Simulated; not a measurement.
All-electron atom: Fm VII in [Rn] 5f7 6d1 (not the ground configuration). All-electron calculation, scalar-relativistic Kohn-Sham, PBE, spin-unpolarised, spherical densities, finite nucleus; Fermi nuclear charge, rms radius 5.89 fm (estimated from 0.836 A^(1/3) + 0.57 fm). Program: a radial shooting solver on a logarithmic mesh with Libxc functionals.

Normalised radial functions P(r) = r R(r), r in bohr:

r              5d       6p       5f
0.001054   0.0001   0.0039   0.0000
0.001217   0.0001   0.0049   0.0000
0.001417   0.0001   0.0062   0.0000
0.001637   0.0002   0.0077   0.0000
0.001905   0.0002   0.0098   0.0000
0.0022     0.0003   0.0122   0.0000
0.002562   0.0005   0.0154   0.0000
0.002958   0.0007   0.0192   0.0000
0.003444   0.0011   0.0241   0.0000
0.004009   0.0016   0.0302   0.0000
0.00463    0.0024   0.0372   0.0000
0.00539    0.0035   0.0462   0.0000
0.006225   0.0051   0.0565   0.0000
0.007247   0.0075   0.0693   0.0001
0.00837    0.0108   0.0835   0.0001
0.009744   0.0157   0.1007   0.0002
0.01125    0.0224   0.1188   0.0004
0.0131     0.0323   0.1393   0.0007
0.01513    0.0454   0.1592   0.0011
0.01761    0.0643   0.1791   0.0019
0.02034    0.0884   0.1948   0.0031
0.02368    0.1220   0.2051   0.0053
0.02757    0.1656   0.2051   0.0087
0.03184    0.2169   0.1916   0.0138
0.03706    0.2816   0.1594   0.0222
0.0428     0.3511   0.1094   0.0342
0.04983    0.4280   0.0363   0.0532
0.05755    0.4960  -0.0480   0.0791
0.067      0.5492  -0.1426   0.1173
0.07737    0.5659  -0.2222   0.1659
0.09007    0.5286  -0.2747   0.2319
0.104      0.4255  -0.2748   0.3076
0.1211     0.2377  -0.2079   0.3974
0.141     -0.0213  -0.0735   0.4885
0.1628    -0.3011   0.0944   0.5625
0.1895    -0.5767   0.2683   0.6087
0.2189    -0.7529   0.3750   0.6026
0.2548    -0.7814   0.3735   0.5247
0.2943    -0.6216   0.2426   0.3734
0.3426    -0.2629  -0.0072   0.1351
0.3957     0.1991  -0.2804  -0.1465
0.4606     0.7108  -0.5040  -0.4669
0.532      1.1093  -0.5662  -0.7503
0.6193     1.3467  -0.4265  -0.9822
0.7153     1.3654  -0.1224  -1.1070
0.8327     1.1989   0.2917  -1.1274
0.9694     0.9207   0.6816  -1.0458
1.119      0.6363   0.9343  -0.9012
1.303      0.3787   1.0268  -0.7112
1.505      0.2034   0.9546  -0.5258
1.752      0.0907   0.7618  -0.3496
2.024      0.0360   0.5368  -0.2161
2.356      0.0112   0.3202  -0.1164
2.721      0.0030   0.1689  -0.0573
3.167      0.0006   0.0719  -0.0233
3.658      0.0001   0.0263  -0.0084
4.258      0.0000   0.0072  -0.0023
4.918      0.0000   0.0016  -0.0005
5.725      0.0000   0.0003  -0.0001

5d: eigenvalue -231.78 eV, 2 radial nodes at r = 0.139, 0.373 bohr, <r> = 0.731 bohr, 90 % of the charge inside 1.06 bohr. 6p: eigenvalue -102.37 eV, 4 radial nodes at r = 0.0531, 0.151, 0.341, 0.749 bohr, <r> = 1.41 bohr, 90 % of the charge inside 1.99 bohr. 5f: eigenvalue -94.207 eV, 1 radial node at r = 0.368 bohr, <r> = 0.946 bohr, 90 % of the charge inside 1.44 bohr.

Timing: the run behind this needed 0.14 s (wall time) on one thread (processor not recorded).
